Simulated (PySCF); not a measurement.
# Telling isomers of C7H10 apart by NMR

PySCF 2.14.0 with density-fitted response routines calculation with B3LYP/pcJ-1 coupling constants (spin–dipole term left out of most H,H and C,H couplings), shielding tensors at PBE0/pcSseg-1 (GIAO) and geometry: PBE0-D3(BJ)/def2-SVP; single conformer, non-relativistic Hamiltonian, one averaged value for each set of equivalent atoms, in vacuum.

Scale: TMS for 1H and 13C (reference shieldings calculated alike). Multiplet labels drop J under 1 Hz and among equivalent protons, and merge close values. Unscaled 3J(H,H) run several per cent high. Vicinal couplings that depend on rotamer populations or ring flexing (ring, CH–CH, X–H and H–F types) are those of the one conformer. Shifts are as computed. Against solution values, carbons near 30 ppm lie about +2 ppm off and those near 130 ppm about +5 ppm. Of 1211 compounds with measured shifts, 218 miss one by over three times the rms of a fit or turn the order of signals round; such compounds aren't used in these exercises. Across acyclic CH2–CH2 and CH–CH2 bonds, 3J(H,H) assumes equally populated rotamers.

(1) Tabulate the signals of `C=C1C=C1CCC`, `C=C1CC/C1=C/C`, `C=CC(=C)/C=C/C`, `C=CC(C=C)C=C` and their relative energies.

(2) What is the quickest way to tell C=C1C=C1CCC from C=CC(C=C)C=C?

(3) What is the quickest way to tell C=CC(=C)/C=C/C from C=CC(C=C)C=C?

(4) What is the quickest way to tell C=C1C=C1CCC from C=CC(=C)/C=C/C?

Results:

(1) 
```tsv
SMILES	carbon types	δC	δH	E rel. (kcal/mol)
C=C1C=C1CCC	2×C 1×CH 3×CH2 1×CH3	153.9, 131.3, 127.7, 61.8, 30.5, 22.3, 15.7	7.63 (qd, 1H), 3.79 (d, 1H), 3.74 (d, 1H), 2.32 (td, 2H), 1.63 (sext, 2H), 1.11 (t, 3H)	27.5
C=C1CC/C1=C/C	2×C 1×CH 3×CH2 1×CH3	156.8, 146.2, 130.1, 114.5, 28.9, 28.3, 17.4	5.53 (m, 1H), 5.41 (m, 1H), 5.19 (m, 1H), 2.51 (m, 2H), 2.51 (m, 2H), 1.91 (m, 3H)	0.9
C=CC(=C)/C=C/C	1×C 3×CH 2×CH2 1×CH3	151.0, 145.1, 137.9, 137.2, 124.9, 124.7, 21.9	6.44 (ddt, 1H), 6.32 (m, 1H), 6.16 (m, 1H), 5.76 (dd, 1H), 5.49 (dtd, 1H), 5.23 (sept, 1H), 5.19 (d of sext, 1H), 1.91 (m, 3H)	0.0
C=CC(C=C)C=C	4×CH 3×CH2	148.8, 123.2, 58.4	5.86 (m, 3H), 5.38 (m, 3H), 5.37 (m, 3H), 3.19 (q of sept, 1H)	10.4
```

Energies are electronic energies at PBE0/pcSseg-1 on these geometries, without zero-point or thermal terms, each for the one conformer computed, which needn't be the lowest.

(2) Count the carbon signals: 7 against 3. The first has a fully substituted alkene carbon (C) at 153.9 ppm, the second a terminal =CH2 carbon at 123.2 ppm. Their most deshielded carbons lie at 153.9 and 148.8 ppm. In the proton spectra the most deshielded non-exchanging signals are 7.63 (qd, J = 2.9, 1.6 Hz, 1H) and 5.86 (m, 3H).

(3) Count the carbon signals: 7 against 3. The first has a fully substituted alkene carbon (C) at 151.0 ppm, the second an allylic sp3 CH at 58.4 ppm. Their most deshielded carbons lie at 151.0 and 148.8 ppm. In the proton spectra the most deshielded non-exchanging signals are 6.44 (ddt, J = 19.4, 12.8, 1.1 Hz, 1H) and 5.86 (m, 3H).

(4) Both give the same number of carbon signals, but DEPT or the intensities differ. The first has a terminal =CH2 carbon at 61.8 ppm, the second a terminal =CH2 carbon at 124.9 ppm. Their most deshielded carbons lie at 153.9 and 151.0 ppm. In the proton spectra the most deshielded non-exchanging signals are 7.63 (qd, J = 2.9, 1.6 Hz, 1H) and 6.44 (ddt, J = 19.4, 12.8, 1.1 Hz, 1H).

Wall times with 17 atoms in the input: PBE0/pcSseg-1 NMR shielding (4 runs), 19 to 26 s each; B3LYP/pcJ-1 indirect spin-spin coupling (4 runs), 72 to 86 s each. They ran on one thread (processor not recorded). Each time covers all that its run computed.
